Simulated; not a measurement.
Sb, 51 electrons, occupied as [Kr] 4d10 5s2 5p3 (the NIST ground configuration). All-electron calculation, Dirac Kohn-Sham, LDA (Slater exchange, Perdew-Wang correlation), spin-unpolarised, spherical densities, finite nucleus; open shells fill j = l - 1/2 first; Fermi nuclear charge, rms radius 4.6802 fm. Program: a radial shooting solver on a logarithmic mesh with Libxc functionals.

Normalised radial functions P(r) = r R(r) (large component), r in bohr:

```
   r/bohr * 5s1/2, o 5p1/2 (the largest magnitude, 0.761, reaches the edge; | marks zero, & curves that meet)
  0.00491                             o *
 0.005717                             o  *
 0.006602                             o  *
 0.007625                             o  *
 0.008876                             |o *
  0.01025                             |o  *
  0.01184                             |o  *
  0.01378                             |o  *
  0.01592                             |o  *
  0.01838                             | o*
   0.0214                             | o*
  0.02471                             | &
  0.02854                             | *o
  0.03323                             |* o
  0.03837                            *|   o
  0.04432                           * |   o
  0.05159                          *  |   o
  0.05958                        *    |   o
  0.06881                        *    |   o
  0.08011                       *     |   o
  0.09251                       *     |  o
   0.1068                         *   | o
   0.1234                           * o
   0.1436                           o *
   0.1659                         o   |  *
   0.1916                       o     |     *
    0.223                      o      |       *
   0.2576                       o     |        *
   0.2975                        o    |      *
   0.3463                           o |  *
      0.4                           * | o
   0.4619                      *      |     o
   0.5377                 *           |        o
    0.621                *            |         o
   0.7172                 *           |         o
   0.8349                      *      |      o
   0.9643                             |*o
    1.114                         o   |        *
    1.296                   o         |                 *
    1.497             o               |                       *
    1.729         o                   |                          *
    2.013      o                      |                          *
    2.325      o                      |                        *
    2.685       o                     |                    *
    3.101         o                   |               *
     3.61             o               |          *
    4.169                o            |      *
    4.814                    o        |   *
    5.605                       o     | *
    6.473                         o   |*
    7.475                           o *
    8.703                            o*
    10.05                             &
```

5s1/2: eigenvalue -12.898 eV, 4 radial nodes at r = 0.0355, 0.141, 0.379, 0.948 bohr, <r> = 2.22 bohr, 90 % of the charge inside 3.29 bohr. 5p1/2: eigenvalue -5.295 eV, 3 radial nodes at r = 0.122, 0.374, 1.02 bohr, <r> = 2.82 bohr, 90 % of the charge inside 4.32 bohr.

Timing: the run behind this took 0.16 s of wall time on one thread of Arm Neoverse N1. The host was shared, so the time is rough.
